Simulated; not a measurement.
Gas-phase electronic energies from the program, PBE0-D4/def2-TZVP geometries. CCSD(T)/CBS adds triple-zeta CCSD(T) − MP2 to the extrapolated MP2 energy (def2 sets, frozen cores). Functionals use def2-TZVPP. B3LYP here is the variant with VWN-RPA as its local correlation; programs differ in this. def2 core potentials past Kr. For Sn outer-core shells are correlated without core-valence functions, which leaves a few kJ/mol of doubt a bond. One conformer a species, not always the lowest.

Reaction (cleavage of the Sn–Si bond): `O[SiH2][SnH2][Cl]` + `FCS` → `FC[S][SnH2][Cl]` + `O[SiH3]`

```
             level  ΔE (kJ/mol)  difference from CCSD(T)/CBS
            PBE-D4        -22.6                         13.3
         r2SCAN-D4        -30.1                          5.8
           PBE0-D4        -26.2                          9.7
           ωB97X-V        -32.8                          3.1
            B2PLYP        -34.4                          1.5
               PBE        -21.3                         14.6
            r2SCAN        -29.7                          6.2
             B3LYP        -29.4                          6.5
     HF/def2-TZVPP        -44.6                         -8.7
SCS-MP2/def2-TZVPP        -41.7                         -5.8
CCSD(T)/def2-TZVPP        -35.4                          0.5
     HF/def2-QZVPP        -45.2                         -9.3
    MP2/def2-QZVPP        -41.3                         -5.4
SCS-MP2/def2-QZVPP        -42.3                         -6.4
      HF/CBS(def2)        -45.3                         -9.4
     MP2/CBS(def2)        -41.3                         -5.4
       CCSD(T)/CBS        -35.9                            0
```

Largest T1 diagnostic among the species: 0.012.

In def2-TZVPP, CCSD(T) changes the Hartree–Fock value by +9.2 kJ/mol (the triples alone add −0.6 kJ/mol) and MP2 changes it by +3.8 kJ/mol. From PBE to PBE0 (25 % exact exchange), in def2-TZVPP and without D4, ΔE moves by −3.7 kJ/mol.

CCSD(T)/CBS has its own doubt, a few kJ/mol and more with outer-core shells, so smaller differences from it don't rank the levels.

Wall-clock times of runs on species here (6 to 9 atoms): PBE-D4/def2-TZVPP single point (4 runs), 1.1 to 4.9 s each; PBE0-D4/def2-TZVPP single point (4 runs), 1 to 7 s each; wB97X-V/def2-TZVPP single point (4 runs), 3 to 16 s each; MP2/def2-QZVPP single point (4 runs), 4.3 to 37 s each; PBE0-D4/def2-TZVP relaxation (4 runs), 6 to 91 s each; CCSD(T)/def2-TZVPP single point (4 runs), 5.5 s to 8 min each. They ran on 2 to 4 threads of Arm Neoverse N1 or Arm Neoverse V1 (where recorded). Some hosts were shared with other jobs. The program was a development build.
